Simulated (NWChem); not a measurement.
System: C2H4BNO2; SMILES NB1OC=CO1

Here is an NWChem input.

```
start job
memory heap 200 mb stack 700 mb global 900 mb
geometry units angstroms noautosym nocenter noautoz
  N      0.000000     0.000000    -2.080729
  B      0.000000     0.000000    -0.681702
  O      0.000000    -1.139573     0.114802
  C      0.000000    -0.669890     1.401109
  C      0.000000     0.669890     1.401109
  O      0.000000     1.139573     0.114802
  H      0.000000     0.852266    -2.620115
  H      0.000000    -0.852266    -2.620115
  H      0.000000    -1.390292     2.215865
  H      0.000000     1.390292     2.215865
end
basis spherical
  * library 6-311g**
end
dft
  xc b3lyp
  iterations 150
end
property
  shielding 6 1 2 3 4 7 9
end
task dft property
```

Geometry: optimised at PBE0/def2-SVP.

GIAO values for the isolated, static molecule; σ is the absolute isotropic shielding, δ = σ(reference) − σ with the isolated reference molecule computed at the same levels (11B: boron trifluoride, 13C: tetramethylsilane, 1H: tetramethylsilane, 15N: ammonia, 17O: water).

Atoms are numbered as in the input.

Predict the main results of this run. (B3LYP/6-311G** (spherical d), GIAO.) Quantities: δ N1 (ppm); δ B2 (ppm); δ O3 (ppm); δ C4 (ppm); δ H7 (ppm); δ H9 (ppm).


```json
{
  "δ N1 (ppm)": "42.1",
  "δ B2 (ppm)": "14.3",
  "δ O3 (ppm)": "180.4",
  "δ C4 (ppm)": "136.4",
  "δ H7 (ppm)": "1.91",
  "δ H9 (ppm)": "6.65"
}
```
